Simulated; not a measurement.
Charge is removed step by step from the 2s1/2 level of Ra, starting from [Rn] 7s2. All-electron calculation, Dirac Kohn-Sham, LDA (Slater exchange, Perdew-Wang correlation), spin-unpolarised, spherical densities, point nucleus. Program: a radial shooting solver on a logarithmic mesh with Libxc functionals.

removed (e)  E - E(0) (eV)  eigenvalue (eV)  E minus straight line (eV)
0                    0.000         -19083.8                       0.000
0.1                 1909.7         -19111.0                     -12.279
0.2                 3822.2         -19138.2                     -21.838
0.3                 5737.4         -19165.4                     -28.673
0.4                 7655.3         -19192.7                     -32.782
0.5                 9575.9         -19220.0                     -34.160
0.6                11499.3         -19247.4                     -32.806
0.7                13425.4         -19274.8                     -28.716
0.8                15354.2         -19302.2                     -21.887
0.9                17285.8         -19329.6                     -12.316
1                  19220.2         -19357.1                       0.000

Removing the whole electron costs 19220.2 eV by Delta-SCF, against 19083.8 eV from minus the eigenvalue at the starting occupation. Slater's transition state (half an electron removed) gives 19220.0 eV. Integrating minus the eigenvalue over the occupation (Janak's theorem) gives 19220.2 eV. The mean slope of the eigenvalue, de/dn, is 273 eV per electron.

Cost: 11 timed runs behind this took 0.24 to 0.25 s of wall time each (median 0.25 s), on one thread (processor not recorded).
